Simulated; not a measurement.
The indium ion In4+, 45 electrons, occupied as [Kr] 4d9. Calculated with a radial shooting solver on a logarithmic mesh with Libxc functionals: scalar-relativistic Kohn-Sham, BLYP, spin-unpolarised, spherical densities, finite nucleus; Fermi nuclear charge, rms radius 4.6156 fm.

Normalised radial functions P(r) = r R(r), r in bohr:

r	3p	3d
0.001717	0.0056	0.0000
0.001967	0.0071	0.0000
0.002236	0.0089	0.0000
0.002541	0.0111	0.0001
0.002888	0.0140	0.0001
0.003309	0.0178	0.0001
0.003761	0.0223	0.0002
0.004274	0.0279	0.0003
0.004897	0.0354	0.0004
0.005566	0.0443	0.0006
0.006326	0.0553	0.0009
0.007247	0.0700	0.0013
0.008237	0.0870	0.0019
0.009362	0.1079	0.0027
0.01064	0.1335	0.0038
0.01219	0.1666	0.0055
0.01385	0.2043	0.0078
0.01575	0.2492	0.0110
0.01804	0.3056	0.0159
0.0205	0.3677	0.0223
0.0233	0.4388	0.0311
0.0267	0.5238	0.0441
0.03035	0.6115	0.0609
0.03449	0.7045	0.0835
0.0392	0.7991	0.1136
0.04491	0.8952	0.1560
0.05104	0.9736	0.2082
0.05801	1.0305	0.2749
0.06646	1.0544	0.3644
0.07554	1.0294	0.4683
0.08585	0.9457	0.5926
0.09836	0.7810	0.7469
0.1118	0.5489	0.9106
0.1271	0.2442	1.0871
0.1444	-0.1215	1.2682
0.1654	-0.5515	1.4528
0.188	-0.9608	1.6043
0.2137	-1.3338	1.7185
0.2448	-1.6447	1.7822
0.2783	-1.8207	1.7759
0.3163	-1.8636	1.7002
0.3624	-1.7638	1.5474
0.4118	-1.5555	1.3479
0.4681	-1.2747	1.1139
0.532	-0.9672	0.8687
0.6095	-0.6595	0.6222
0.6927	-0.4200	0.4229
0.7873	-0.2428	0.2659
0.902	-0.1206	0.1477
1.025	-0.0553	0.0769
1.165	-0.0223	0.0360
1.335	-0.0072	0.0141
1.517	-0.0021	0.0051
1.724	-0.0005	0.0016
1.96	-0.0001	0.0004
2.245	0.0000	0.0001
2.552	0.0000	0.0000
2.9	0.0000	0.0000
3.323	0.0000	0.0000
3.777	0.0000	0.0000

3p: eigenvalue -698.27 eV, 1 radial node at r = 0.139 bohr, <r> = 0.347 bohr, 90 % of the charge inside 0.522 bohr. 3d: eigenvalue -481.94 eV, 0 radial nodes, <r> = 0.324 bohr, 90 % of the charge inside 0.512 bohr.

Cost: the run behind this needed 0.08 s on one thread of Intel Xeon 6975P-C. The host was shared, so the time is rough.
